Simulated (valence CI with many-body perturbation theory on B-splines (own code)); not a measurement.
## Level structure of Lv¹⁰³⁺

Method: configuration interaction combined with many-body perturbation theory (CI+MBPT): three valence electrons over a frozen Dirac-Fock core [Ne], radial functions for each j: 11 s, 11 p, 9 d, 7 f, 5 g, 2 h, 1 i, with the one-electron correlation potential Σ1, the two-electron term Σ2, the three-electron term Σ3, Breit, model QED; selected CI, second order for the rest (own B-spline code, finite nucleus).

No measured spectrum was set against this ion. As an estimate, large intervals hold to a few tenths of a per cent, small ones and those within an open d or f shell to about a per cent. The start configuration was taken from a lighter ion of the sequence.

Levels 46 to 75 of 75, with energies above the lowest level, (3s^2 3p1/2) J=1/2. "Leading %" is the weight of the configuration and term that name the level; weights of strongly mixed levels are sums over their largest components and can fall short. In the jj column 3d3/2^4 stands for four electrons in 3d with j = 3/2. Lifetimes count E1, E2, E3, M1 and M2 decay at the calculated energies, and are blank where another channel may lead or the interval is too uncertain; long ones can be off by a factor of two.

```csv
No.,Configuration,Term,J,E (× 10³ cm⁻¹),Leading %,g,Lifetime,Second component,Leading jj
46,3s3p3d,⁴D°,7/2,70802,52,1.265,109 fs,37 % 3s3p3d ²F°,3s 3p3/2 3d5/2 (100 %)
47,3s3p3d,²D°,3/2,70893,45,1.108,31.7 fs,33 % 3s3p3d ²P°,3s 3p3/2 3d5/2 (99 %)
48,3p3d²,⁴G°,5/2,70931,49,0.725,17.5 fs,38 % 3p3d² ²F°,3p1/2 3d3/2^2 (100 %)
49,3s3p3d,²F°,7/2,71104,70,1.167,3.44 fs,16 % 3s3p3d ⁴D°,3s 3p3/2 3d5/2 (100 %)
50,3s3p3d,²P°,1/2,71209,81,0.752,116 fs,9 % 3s3p3d ⁴D°,3s 3p3/2 3d5/2 (99 %)
51,3s3p3d,²P°,3/2,71362,71,1.274,3.48 fs,11 % 3s3p3d ⁴P°,3s 3p3/2 3d5/2 (100 %)
52,3s3p3d,²D°,5/2,71388,60,1.100,3.67 fs,22 % 3s3p3d ²F°,3s 3p3/2 3d5/2 (99 %)
53,3p3d²,²P°,1/2,71625,51,0.606,5.39 fs,35 % 3p3d² ⁴D°,3p1/2 3d3/2^2 (100 %)
54,3p3d²,²D°,3/2,71667,43,0.784,2.73 fs,31 % 3p3d² ⁴F°,3p1/2 3d3/2^2 (100 %)
55,3p²3d,⁴D,7/2,73290,49,1.275,5.71 fs,28 % 3p²3d ⁴F,3p1/2 3p3/2 3d5/2 (95 %)
56,3p²3d,²G,9/2,73340,57,1.143,12.9 fs,29 % 3p²3d ⁴F,3p1/2 3p3/2 3d5/2 (86 %)
57,3p²3d,²P,3/2,73451,51,1.294,7.04 fs,19 % 3p²3d ⁴P,3p1/2 3p3/2 3d5/2 (93 %)
58,3p²3d,²D,5/2,73481,48,1.088,10.1 fs,16 % 3p²3d ²F,3p1/2 3p3/2 3d5/2 (86 %)
59,3p²3d,²F,7/2,73617,40,1.137,12.2 fs,25 % 3s3d² ⁴F,3p1/2 3p3/2 3d5/2 (64 %)
60,3p²3d,⁴P,5/2,73681,46,1.259,5.44 fs,27 % 3p²3d ²F,3p1/2 3p3/2 3d5/2 (94 %)
61,3p²3d,²P,1/2,73814,41,1.231,16.9 fs,32 % 3p²3d ²S,3p1/2 3p3/2 3d5/2 (79 %)
62,3p²3d,²D,3/2,73890,53,0.929,6.39 fs,16 % 3p²3d ⁴D,3p1/2 3p3/2 3d5/2 (88 %)
63,3s3d²,⁴F,5/2,73921,58,1.115,4.92 fs,20 % 3s3d² ⁴P,3s 3d3/2 3d5/2 (98 %)
64,3s3d²,⁴F,7/2,73998,51,1.099,3.93 fs,23 % 3s3d² ²G,3s 3d3/2 3d5/2 (74 %)
65,3s3d²,⁴P,3/2,74029,81,1.491,5.11 fs,9 % 3s3d² ²D,3s 3d3/2 3d5/2 (100 %)
66,3s3d²,²G,9/2,74204,65,1.130,3.16 fs,21 % 3s3d² ⁴F,3s 3d3/2 3d5/2 (85 %)
67,3s3d²,²F,5/2,74315,44,1.103,2.88 fs,25 % 3s3d² ⁴P,3s 3d3/2 3d5/2 (82 %)
68,3s3d²,²G,7/2,74317,57,0.973,3.41 fs,25 % 3s3d² ²F,3s 3d3/2 3d5/2 (85 %)
69,3s3d²,²P,3/2,74444,42,1.085,2.85 fs,17 % 3s3d² ²D,3s 3d3/2 3d5/2 (81 %)
70,3s3d²,²P,1/2,74559,52,1.266,2.71 fs,26 % 3s3d² ⁴P,3s 3d3/2 3d5/2 (79 %)
71,3p3d²,⁴G°,7/2,76293,52,0.981,203 fs,17 % 3p3d² ²G°,3p1/2 3d3/2 3d5/2 (100 %)
72,3p3d²,²D°,5/2,76337,24,1.027,87.5 fs,23 % 3p3d² ⁴F°,3p1/2 3d3/2 3d5/2 (100 %)
73,3p3d²,⁴D°,3/2,76434,41,1.119,136 fs,18 % 3p3d² ²D°,3p1/2 3d3/2 3d5/2 (100 %)
74,3p3d²,²H°,9/2,76480,57,0.973,246 fs,31 % 3p3d² ²G°,3p1/2 3d3/2 3d5/2 (100 %)
75,3p3d²,⁴P°,1/2,76492,50,1.755,210 fs,28 % 3p3d² ⁴D°,3p1/2 3d3/2 3d5/2 (100 %)
```

Run time: the run behind this needed 1.8 min (wall time) on one thread of Intel Xeon at 2.6 GHz (Ice Lake). The host was shared with other jobs, which can slow a run.
